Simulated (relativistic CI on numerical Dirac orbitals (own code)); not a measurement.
Calculated at this level of theory: Dirac-Coulomb-Breit CI, KLI orbitals optimised for each configuration, QED by a radiative potential, unscaled Slater integrals (own radial code, finite nucleus).

The strongest absorption lines from the ground level of an ion, among the configurations computed and to levels below about 577 eV (vacuum wavelength in Å, gf): 25.112 (0.36), 25.225 (6.5), 25.312 (3.7), 25.579 (5.3), 25.657 (1.6), 30.339 (0.32), 30.537 (0.5), 31.470 (0.36).

Which ion is it?
A. Rf⁶³⁺
B. Rf⁶⁵⁺
C. Es⁵⁸⁺
D. Mt⁶⁸⁺

A. Rf⁶³⁺ has 41 electrons and the ground level 4s2 4p6 4d5 2D_5/2; the strongest line goes to 4s2 4p6 4d4 4f 2D°_5/2. The pattern of lines fixes the number of electrons, and along that sequence the line energies rise steadily with the charge (about as its square where n changes within one kind of shell, about linearly where n is kept but much faster in heavy ions where fine structure, which grows about as Z⁴, sets the gap, and irregularly where shells cross), which fixes Z. Configurations outside the model, such as inner-shell arrays, can give stronger lines. At this charge energies of transitions that change n are usually good to better than 1 %, and those within a shell (Δn = 0) to a few per cent.

LS names give the leading component of a level, which can be under half, so a name can repeat, a term be missing and a line seem to break the LS rules.

Cost: the run behind this took 1 s on one thread of Arm Neoverse V2. The host was shared with other jobs.
